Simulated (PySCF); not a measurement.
## A survey of ³³S NMR shifts

- geometry: GFN2-xTB
- PBE0/pcSseg-1 with gauge-including orbitals
- code: PySCF
- no relativistic terms, equivalent nuclei averaged, one computed conformer, in vacuum

Shieldings were converted by a linear fit to measured shifts: ³³S (scatter 33.3 ppm rms vs sulfate, solution or neat liquid). A few per cent of atoms miss by over 2 rms, more outside the fitted compound classes.

Q: Give the ³³S shifts of `C=CS[Si@@H](S)NC`, `C=CS[SiH2]S`, `C=C[Si@@H]1C[C@H]1SCC`, `Cc1ccc([SiH2]Cl)s1`.

A: 
```
                                         compound                 environment  δ (ppm)
[CH2:1]=[CH:2][S:3][Si@@H:4]([SH:5])[NH:6][CH3:7]  S3: sulfur bonded to C, Si     -354
[CH2:1]=[CH:2][S:3][Si@@H:4]([SH:5])[NH:6][CH3:7]  S5: sulfur bonded to Si, H     -508
                [CH2:1]=[CH:2][S:3][SiH2:4][SH:5]  S3: sulfur bonded to C, Si     -396
                [CH2:1]=[CH:2][S:3][SiH2:4][SH:5]  S5: sulfur bonded to Si, H     -579
                            C=C[Si@@H]1C[C@H]1SCC              sulfide sulfur     -299
                               Cc1ccc([SiH2]Cl)s1        aromatic ring sulfur      -74
```

Q: Match the shifts -70, -300, -510, -580 ppm to `C#C/C=C(/Cl)[SiH2]SC`, `CC(=O)[SiH2]S`, `C[SiH2]c1sccc1Cl`, `C=C[Si@@H]1C[C@H]1SCC`.

A: -70: C[SiH2]c1sccc1Cl (aromatic ring sulfur); -300: C=C[Si@@H]1C[C@H]1SCC (sulfide sulfur); -510: C#C/C=C(/Cl)[SiH2]SC (sulfur bonded to C, Si); -580: CC(=O)[SiH2]S (sulfur bonded to Si, H).

Run times: 8 timed runs behind this (PBE0/pcSseg-1 NMR shielding; inputs of 11 to 20 atoms) needed 20 s to 1.7 min of wall time each (median 54 s), on one thread of various Arm Neoverse processors. The hosts were shared with other jobs, which can slow a run.
